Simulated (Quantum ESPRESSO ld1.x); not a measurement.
Problem. Species: At5+. Configuration: [Hg]. Method: Dirac Kohn-Sham, LDA (Slater exchange, VWN5 correlation), spin-unpolarised, spherical densities, point nucleus; computed with ld1.x of Quantum ESPRESSO 7.5. Some entries of the table are withheld. Estimate them.

| orbital | occ. | eigenvalue (eV) | <r> (bohr) |
|---|---|---|---|
| 1s1/2 | 2 | -95741.3 | 0.01529 |
| 2s1/2 | 2 | -17387.2 | 0.06359 |
| 2p1/2 | 2 | -16724.8 | 0.05197 |
| 2p3/2 | 4 | -14126.7 | 0.06127 |
| 3s1/2 | 2 | -4283.23 | 0.1654 |
| 3p1/2 | 2 | -3983.11 | 0.1560 |
| 3p3/2 | 4 | -3397.50 | 0.1729 |
| 3d3/2 | 4 | -2908.35 | 0.1498 |
| 3d5/2 | 6 | -2785.15 | 0.1549 |
| 4s1/2 | 2 | -1050.29 | 0.3633 |
| 4p1/2 | 2 | -918.743 | (1) |
| 4p3/2 | 4 | -772.214 | (2) |
| 4d3/2 | 4 | -558.873 | 0.4001 |
| 4d5/2 | 6 | -531.551 | 0.4112 |
| 4f5/2 | 6 | -253.209 | (3) |
| 4f7/2 | 8 | -246.705 | (4) |
| 5s1/2 | 2 | -241.113 | 0.7877 |
| 5p1/2 | 2 | -193.911 | 0.8324 |
| 5p3/2 | 4 | -163.671 | 0.9175 |
| 5d3/2 | 4 | (5) | 1.085 |
| 5d5/2 | 6 | (6) | 1.118 |
| 6s1/2 | 2 | -69.4228 | 1.772 |

Solution. 
(1) 4p1/2 <r> (bohr): 0.3633
(2) 4p3/2 <r> (bohr): 0.3986
(3) 4f5/2 <r> (bohr): 0.4148
(4) 4f7/2 <r> (bohr): 0.4207
(5) 5d3/2 eigenvalue (eV): -96.2746
(6) 5d5/2 eigenvalue (eV): -92.2122

The calculation behind this took 1.1 s on one thread (processor not recorded).
